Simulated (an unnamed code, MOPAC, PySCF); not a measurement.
Molecule: hydrogen fluoride with 1 H2O, H$_{3}$OF, charge 0, multiplicity 1. SMILES: F.O
Geometry: optimised at B3LYP-D3(BJ)/def2-TZVP (unnamed code).

Quantity: enthalpy of formation at 298 K, in kcal/mol. Set-up: 6-311+G** with 5d; LANL2DZ all-electron up to Ne; UHF or UKS for open shells; valence correlation only; six Cartesian d functions in 6-31G* and its kin unless marked 5d; no dispersion term unless named; no spin-orbit coupling; non-relativistic. CBS(X,Y): correlation extrapolated as X^-3; Hartree-Fock from the larger set. Ab initio and DFT rows: single points at B3LYP-D3(BJ) geometries (unnamed code), with unscaled harmonic terms from B3LYP/6-31G* (unnamed code) at its own minima, enthalpies of formation by atomisation with measured atoms. Semi-empirical rows: MOPAC heats of formation at their own minima for 298 K.

Coupled cluster (unnamed code) is a level with limits of its own, used here on species with T1 under 0.025 (0.045 for open shells) and stable references: CCSD(T)/CBS(def2-TZVPPD,def2-QZVPPD).

Value to compare with, CCSD(T)/CBS(def2-TZVPPD,def2-QZVPPD) (unnamed code): -131.3 kcal/mol.

| level | program | enthalpy of formation at 298 K (kcal/mol) | difference |
|---|---|---|---|
| PM3 | MOPAC | -121.6 | 9.7 |
| PM6 | MOPAC | -122.9 | 8.4 |
| HF/STO-3G | unnamed code | 27.7 | 159.0 |
| HF/LANL2DZ | unnamed code | 26.4 | 157.7 |
| HF/6-311+G** | unnamed code | -5.2 | 126.1 |
| BP86/def2-SVP | PySCF | -130.1 | 1.2 |
| BP86/6-31G* (5d) | PySCF | -119.6 | 11.7 |
| B3LYP/3-21G | unnamed code | -80.5 | 50.8 |
| B3LYP/LANL2DZ | unnamed code | -95.4 | 35.9 |
| B3LYP/6-31G* | unnamed code | -105.4 | 25.9 |
| B3LYP/6-31+G* | unnamed code | -114.2 | 17.1 |
| M06-2X/6-31G* (5d) | PySCF | -105.8 | 25.5 |
| MP2/6-31G* | unnamed code | -82.9 | 48.4 |
| M06-2X/def2-TZVPD | PySCF | -125.4 | 5.9 |
| wB97M-V/def2-TZVPD | unnamed code | -126.0 | 5.3 |

Among the 13 habitual levels, HF/STO-3G lies farthest from CCSD(T)/CBS(def2-TZVPPD,def2-QZVPPD) (unnamed code) (159.0 kcal/mol) and BP86/def2-SVP nearest (1.2); 13 of 13 lie above it, and their mean absolute difference is 52.1 kcal/mol, the median 25.9. One case shows no general order.

The levels are drawn from those run, B3LYP/6-31G* more often than the rest, none by its result; left out are runs that failed, that the program found above a lower state of the same kind, or whose <S^2> lies over 0.5 above the pure value.
